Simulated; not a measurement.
Reaction (formal exchange of groups at the Si–B bond): `OB[SiH2][ZnH]` + `CF` → `FC[SiH2][ZnH]` + `BO`

Computed with an electronic-structure code on PBE0-D4/def2-TZVP structures; ΔE is electronic, products minus reactants. CCSD(T)/CBS is the MP2 limit (def2-TZVPP, def2-QZVPP) plus CCSD(T) − MP2 in def2-TZVPP, frozen cores. This one scheme is used for every species. Functionals use def2-TZVPP. B3LYP here is the variant with VWN-RPA as its local correlation; programs differ in this. Scalar relativity is left out up to krypton. Each species was taken in one conformer, which may not be the lowest.

`OB[SiH2][ZnH]`:

```xyz
9

O    -0.660   -1.972   -0.629
B    -0.483   -1.098    0.390
Si   -0.505    0.882    0.019
Zn    1.722    1.641   -0.354
H    -0.592   -2.893   -0.361
H    -0.254   -1.527    1.495
H    -1.061    1.609    1.201
H    -1.350    1.230   -1.162
H     3.183    2.127   -0.599
```

`CF`:

```xyz
5

C     0.040    0.044    0.013
F    -0.867   -0.947   -0.284
H    -0.054    0.310    1.068
H    -0.168    0.917   -0.610
H     1.049   -0.323   -0.188
```

`FC[SiH2][ZnH]`:

Cartesian coordinates in Å:
```
F 0.408 1.340 1.414
C -0.357 0.178 1.296
Si 0.132 -0.769 -0.288
Zn 0.401 0.761 -2.095
H -1.411 0.471 1.267
H -0.197 -0.418 2.199
H -0.940 -1.786 -0.509
H 1.384 -1.533 -0.009
H 0.579 1.757 -3.276
```

`BO`:

```xyz
5

B     0.006    0.298   -0.297
O     0.436   -0.797    0.361
H     0.648    0.643   -1.246
H    -0.976    0.886    0.067
H    -0.113   -1.031    1.114
```

```tsv
level	ΔE (kcal/mol)
B3LYP-D4	1.8
ωB97M-V	0.5
RPA@PBE/def2-TZVPP	1.6
HF/def2-SVP	1.3
CCSD(T)/def2-SVP	3.3
HF/def2-TZVPP	0.4
CCSD/def2-TZVPP	1.9
HF/def2-QZVPP	0.4
```

What does CCSD(T)/CBS give? (Estimate.)

The calculation gave: +2.0 kcal/mol. The listed levels differ from it by -0.2, -1.5, -0.4, -0.7, 1.3, -1.6, -0.1, -1.6 kcal/mol.

Largest T1 diagnostic among the species: 0.016.

From BLYP to BHLYP (50 % exact exchange), in def2-TZVPP and without D4, ΔE moves by −0.9 kcal/mol. In def2-TZVPP, CCSD(T) changes the Hartree–Fock value by +1.7 kcal/mol (the triples alone add +0.3 kcal/mol) and MP2 changes it by +1.0 kcal/mol. At CCSD(T), def2-SVP lies +1.3 kcal/mol from the extrapolated value and def2-TZVPP +0.2 kcal/mol.

CCSD(T)/CBS has its own doubt, a few kJ/mol, so smaller differences from it don't rank the levels.

Wall times of runs on species here (5 to 9 atoms): CCSD(T)/def2-SVP single point (2 runs), 0.25 to 0.3 s each on 2 threads; CCSD(T)/def2-TZVPP single point (2 runs), 1.5 to 2.5 s each on 2 threads; B3LYP-D4/def2-TZVPP single point (4 runs), 0.8 to 4.5 s each on 2 to 4 threads; wB97M-V/def2-TZVPP single point (4 runs), 2.5 to 11 s each on 2 to 4 threads; PBE0-D4/def2-TZVP relaxation (4 runs), 3.9 to 25 s each on 2 to 4 threads; PBE0-D4/def2-TZVP vibrational analysis (4 runs), 7.5 s to 1.8 min each on 2 to 4 threads. They ran on Arm Neoverse V1 or Arm Neoverse V2 (where recorded). Some hosts were shared with other jobs. The program was a development build.
